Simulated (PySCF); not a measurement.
Level of theory: PySCF with PBE-D3(BJ)/def2-TZVP // B3LYP-D3(BJ)/def2-TZVP. Isolated molecules, 0 K electronic values unless said otherwise. One relaxed conformer stands for a flexible species; it need not be the lowest. Delta-SCF ions had no search for a lower state. Excitations are Tamm–Dancoff values on a coarser integration grid. The basis has no diffuse functions, so Rydberg states are missing or too high.

Reference species (SMILES): `CC1(C)C=C1` (neutral, multiplicity 1).

```json
{
  "S1–T1 gap (TDA)": "1.42 eV",
  "vertical ionisation energy (Delta-SCF)": "9.24 eV",
  "T1 excitation (TDA)": "4.21 eV",
  "S1 oscillator strength": "0.004"
}
```

Changed species: `CCC1C=C1` (C–C–C–C torsion 147°).

Question: What does the change do to the S1–T1 gap (TDA), vertical ionisation energy (Delta-SCF), T1 excitation (TDA) and S1 oscillator strength?

Answer: the S1–T1 gap (TDA) goes up by 0.27 eV, to 1.69 eV; the vertical ionisation energy (Delta-SCF) falls by 0.03 eV, to 9.21 eV; the T1 excitation (TDA) falls by 0.05 eV, to 4.16 eV; the S1 oscillator strength stays essentially unchanged.
